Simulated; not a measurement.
Results of a calculation; reference values are marked as such.
O II, configuration 1s1 2s2 2p4 (not the ground configuration).

Code: a radial shooting solver on a logarithmic mesh with Libxc functionals. Model: non-relativistic Kohn-Sham, PBEsol, spin-polarised, spherical densities, point nucleus; open shells are filled with parallel spins first.

Energy parts (eV):
| part | energy |
|---|---|
| total | -1492.718 |
| kinetic | 1487.432 |
| electron-nucleus | -3538.626 |
| Hartree | 735.957 |
| exchange-correlation | -177.481 |

Orbitals (lengths in bohr, moments of r in powers of bohr; r(max) is where P^2 peaks; r(90%) holds 90 % of the orbital's charge):
[
 {"orbital": "1s up", "occ.": "1", "eigenvalue (eV)": "-606.3724", "r(max)": "0.1258", "<r^2>": "0.04926", "r(90%)": "0.341"},
 {"orbital": "1s down", "occ.": "0", "eigenvalue (eV)": "-560.6382", "r(max)": "0.1277", "<r^2>": "0.05199", "r(90%)": "0.351"},
 {"orbital": "2s up", "occ.": "1", "eigenvalue (eV)": "-45.5665", "r(max)": "0.7894", "<r^2>": "1.201", "r(90%)": "1.59"},
 {"orbital": "2s down", "occ.": "1", "eigenvalue (eV)": "-40.2047", "r(max)": "0.8200", "<r^2>": "1.327", "r(90%)": "1.67"},
 {"orbital": "2p up", "occ.": "3", "eigenvalue (eV)": "-30.9870", "r(max)": "0.6711", "<r^2>": "1.162", "r(90%)": "1.62"},
 {"orbital": "2p down", "occ.": "1", "eigenvalue (eV)": "-25.4432", "r(max)": "0.7174", "<r^2>": "1.392", "r(90%)": "1.78"}
]

The highest occupied level is 2p down at -25.443 eV. The configuration is held as typed, so some empty levels lie below it. Summed over all electrons, <r^2> = 7.455 bohr^2, which gives a Langevin (diamagnetic) susceptibility term of -5.9 x 10^-6 cm^3/mol. The spin density at the nucleus is 160.3 e/bohr^3 (1s 159.5, 2s 0.8), a Fermi contact field of 8.4e+03 T. Spin moment in Bohr magnetons: 3.

The run behind this took 0.06 s of wall time on one thread (processor not recorded).
